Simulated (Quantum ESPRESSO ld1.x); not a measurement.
Pa IV, 88 electrons, occupied as [Xe] 4f14 5d10 5f2 6s1 6p6 6d1 (not the ground configuration).

Calculated with ld1.x of Quantum ESPRESSO 7.5: scalar-relativistic Kohn-Sham, PW91, spin-unpolarised, spherical densities, point nucleus.

Energy parts (hartree):
total: -27205.083
kinetic: 31892.060
electron-nucleus: -68693.125
Hartree: 10060.037
exchange-correlation: -464.055

Orbitals (lengths in bohr, moments of r in powers of bohr; r(max) is where P^2 peaks):
orbital  occ.  eigenvalue (hartree)    r(max)      <r^2>
1s          2            -4155.9824  0.008273  0.0002694
2s          2             -774.6061   0.04907   0.004033
2p          6             -645.6731   0.04184   0.003591
3s          2             -195.5458    0.1388    0.02584
3p          6             -159.6733    0.1414    0.02762
3d         10             -128.1283    0.1155    0.02299
4s          2              -50.1843    0.3095     0.1197
4p          6              -38.4673    0.3304     0.1395
4d         10              -26.5280    0.3337     0.1526
4f         14              -13.8071    0.2908     0.1538
5s          2              -11.8083    0.6459     0.5190
5p          6               -8.2133    0.7177     0.6607
5d         10               -4.3923    0.8145     0.9285
6s          1               -2.6079     1.375      2.468
6p          6               -1.7177     1.629      3.605
5f          2               -1.0093     1.093      2.460
6d          1               -0.8621     2.195      7.204

The highest occupied level is 6d at -23.458 eV. Summed over all electrons, <r^2> = 55.74 bohr^2, which gives a Langevin (diamagnetic) susceptibility term of -44.2 x 10^-6 cm^3/mol.

Run on one thread of a shared host, so times are rough (Intel(R) Xeon(R) Processor @ 2.60GHz): 0.71 s of CPU time, 1.4 s wall, 34 iterations on 2141 mesh points.
